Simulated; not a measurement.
The numbers below are computed, except where a source is named.
Species: Rf IV. Configuration: [Xe] 4f14 5d10 5f14 6s1 6p6 7s2 (not the ground configuration). Level of theory: Dirac Kohn-Sham, XLYP, spin-unpolarised, spherical densities, point nucleus (a radial shooting solver on a logarithmic mesh with Libxc functionals). Some entries of the table are withheld. Estimate them.

orbital  occ.  eigenvalue (Ry)  r(max) (bohr)  <r^2> (bohr^2)
1s1/2       2        -11601.16       0.006307       0.0001798
2s1/2       2        -2278.029        0.03962        0.002595
2p1/2       2        -2202.863            (1)        0.001733
2p3/2       4        -1672.724            (2)        0.002888
3s1/2       2        -598.3889         0.1130         0.01696
3p1/2       2        -564.6883         0.1038         0.01505
3p3/2       4        -438.6446         0.1247         0.02105
3d3/2       4        -388.8919        0.09487         0.01555
3d5/2       6        -365.5582         0.1002         0.01710
4s1/2       2        -164.9003         0.2504         0.07693
4p1/2       2        -149.2834         0.2456         0.07566
4p3/2       4        -114.4692         0.2846          0.1007
4d3/2       4        -90.83951         0.2708         0.09713
4d5/2       6        -84.83783         0.2813          0.1046
4f5/2       6              (3)         0.2329         0.09260
4f7/2       8              (4)         0.2374         0.09596
5s1/2       2        -41.02309            (5)          0.3083
5p1/2       2              (6)            (7)          0.3264
5p3/2       4              (8)            (9)          0.4349
5d3/2       4        -15.77942         0.6197          0.5139
5d5/2       6        -14.42026         0.6428          0.5567
6s1/2       1         -8.18251          1.043           1.423
6p1/2       2             (10)          1.118           1.712
6p3/2       4             (11)          1.322           2.443
5f5/2       6         -3.92881         0.7340          0.9834
5f7/2       8         -3.70329         0.7494           1.041
7s1/2       2         -2.20835          2.403           7.636

Answer. 
(1) 2p1/2 r(max) (bohr): 0.02710
(2) 2p3/2 r(max) (bohr): 0.03777
(3) 4f5/2 eigenvalue (Ry): -53.70440
(4) 4f7/2 eigenvalue (Ry): -51.99926
(5) 5s1/2 r(max) (bohr): 0.5054
(6) 5p1/2 eigenvalue (Ry): -34.46059
(7) 5p1/2 r(max) (bohr): 0.5143
(8) 5p3/2 eigenvalue (Ry): -25.12500
(9) 5p3/2 r(max) (bohr): 0.5906
(10) 6p1/2 eigenvalue (Ry): -6.11529
(11) 6p3/2 eigenvalue (Ry): -4.50447

Cost: the run behind this needed 0.3 s of wall time on one thread (processor not recorded).
